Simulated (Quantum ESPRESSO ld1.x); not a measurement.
The lawrencium ion Lr75+, configuration [Ar] 3d10. Calculated with ld1.x of Quantum ESPRESSO 7.5: scalar-relativistic Kohn-Sham, LDA (Slater exchange, Perdew-Wang correlation), spin-polarised, spherical densities, point nucleus.

Unscreened Slater integrals over Kohn-Sham orbitals (eV). They are taken over the spin-up orbitals. Empty in this configuration: 4s.

| integral | value |
|---|---|
| F0(3d,3d) | 212.08 |
| F2(3d,3d) | 109.06 |
| F4(3d,3d) | 70.419 |
| F0(3d,3p) | 199.07 |
| F2(3d,3p) | 95.656 |
| G1(3d,3p) | 103.90 |
| G3(3d,3p) | 69.046 |
| F0(3d,3s) | 204.64 |
| G2(3d,3s) | 88.445 |
| F0(3d,2p) | 269.72 |
| F2(3d,2p) | 79.317 |
| G1(3d,2p) | 74.035 |
| G3(3d,2p) | 42.492 |
| F0(3d,4s) | 126.82 |
| G2(3d,4s) | 13.329 |
| F0(3p,3p) | 191.88 |
| F2(3p,3p) | 95.252 |
| F0(3p,3s) | 196.11 |
| G1(3p,3s) | 127.60 |
| F0(3p,2p) | 255.74 |
| F2(3p,2p) | 64.384 |
| G0(3p,2p) | 26.375 |
| G2(3p,2p) | 28.912 |
| F0(3p,4s) | 124.65 |
| G1(3p,4s) | 13.620 |
| F0(3s,3s) | 201.11 |
| F0(3s,2p) | 262.16 |
| G1(3s,2p) | 27.901 |
| F0(3s,4s) | 125.88 |
| G0(3s,4s) | 10.322 |
| F0(2p,2p) | 537.82 |
| F2(2p,2p) | 250.97 |
| F0(2p,4s) | 144.64 |
| G1(2p,4s) | 8.1362 |
| F0(4s,4s) | 102.39 |

The calculation behind this took 1.7 s of wall time on one thread (processor not recorded).
